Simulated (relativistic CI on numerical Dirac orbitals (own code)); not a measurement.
**Radial parameters of Md LIV**

Calculated at this level of theory: Dirac-Coulomb-Breit CI, KLI orbitals optimised for each configuration, a model potential for QED, unscaled Slater integrals (own radial code, finite nucleus).

Slater integrals F^k, G^k are unscaled and averaged over j, outside the closed core [Ar] 3d10; ζ comes from projecting the Hamiltonian with its Breit term on Σ l·s of the shell.

- 4s2 4p6 4d10 4f2: F^2(4f,4f) = 412550, F^4(4f,4f) = 271160, F^6(4f,4f) = 199060, ζ(4f) = 59316 cm⁻¹; <r>(4f) = 0.2592, <r^2>(4f) = 0.07606 (bohr units).
- 4s2 4p6 4d9 4f3: ζ(4d) = 275810, F^2(4f,4f) = 411980, F^4(4f,4f) = 270770, F^6(4f,4f) = 198770, F^2(4d,4f) = 357870, F^4(4d,4f) = 231900, G^1(4d,4f) = 353000, G^3(4d,4f) = 247450, G^5(4d,4f) = 183030, ζ(4f) = 58953 cm⁻¹; <r>(4d) = 0.2813, <r^2>(4d) = 0.09069, <r>(4f) = 0.2595, <r^2>(4f) = 0.07624 (bohr units).
- 4s2 4p5 4d10 4f3: ζ(4p) = 2.467e+06, F^2(4f,4f) = 411960, F^4(4f,4f) = 270750, F^6(4f,4f) = 198750, F^2(4p,4f) = 364770, G^2(4p,4f) = 283160, G^4(4p,4f) = 209230, ζ(4f) = 58798 cm⁻¹; <r>(4p) = 0.2776, <r^2>(4p) = 0.08778, <r>(4f) = 0.2595, <r^2>(4f) = 0.07625 (bohr units).

Averages of the first 10 configurations, taken without configuration mixing, which lowers the lowest level and can move excited configurations by several eV; other configurations of the list can lie among them:

```
     Configuration  Parity  States  Average energy above the lowest level (eV)
  4s2 4p6 4d10 4f2    even      91                                        34.4
   4s2 4p6 4d9 4f3     odd    3640                                       434.3
  4s2 4p5 4d10 4f3    even    2184                                       947.3
4s2 4p6 4d10 4f 5s     odd      28                                       610.4
4s2 4p6 4d10 4f 5p    even      84                                       826.0
   4s 4p6 4d10 4f3     odd     728                                      1453.4
  4s2 4p6 4d10 5s2    even       1                                      1204.8
4s2 4p6 4d9 4f2 5s    even    1820                                      1005.6
4s2 4p6 4d10 4f 5d     odd     140                                      1047.5
4s2 4p6 4d10 5s 5p     odd      12                                      1415.8
```

The run behind this took 1.6 s (wall time) on one thread (processor not recorded).
